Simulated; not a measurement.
Valence configurations of Cm III (all share [Rn]). All-electron calculation, scalar-relativistic Kohn-Sham, LDA (Slater exchange, Perdew-Wang correlation), spin-unpolarised, spherical densities, finite nucleus; Fermi nuclear charge, rms radius 5.8153 fm. Program: a radial shooting solver on a logarithmic mesh with Libxc functionals. Energies are relative to 5f8; eigenvalues in eV.

| valence | E (eV) | e(5f) | e(6d) | e(7p) | e(7s) |
|---|---|---|---|---|---|
| 5f8 | 0.000 | -17.106 | - | - | - |
| 5f7.5 7s0.5 | 1.418 | -19.750 | - | - | -16.123 |
| 5f7.5 6d0.5 | 2.169 | -18.972 | -14.101 | - | - |
| 5f7 7s1 | 3.724 | -22.528 | - | - | -17.006 |
| 5f7.5 7p0.5 | 4.145 | -20.495 | - | -11.164 | - |
| 5f7 6d1 | 4.937 | -20.906 | -14.793 | - | - |
| 5f6.5 6d0.5 7s1 | 7.392 | -24.570 | -16.606 | - | -17.419 |
| 5f6.5 6d1.5 | 8.349 | -22.898 | -15.465 | - | - |
| 5f7 7p1 | 9.462 | -23.994 | - | -12.117 | - |
| 5f6 7p2 | 24.186 | -31.291 | - | -13.734 | - |

NIST lists [Rn] 5f8 as the ground configuration; this level of theory agrees among the configurations tried. The energies are those of spherical spin-averaged densities, not of single terms.

Timing: 10 timed runs behind this took 0.23 to 0.25 s of wall time each (median 0.24 s), on one thread (processor not recorded).
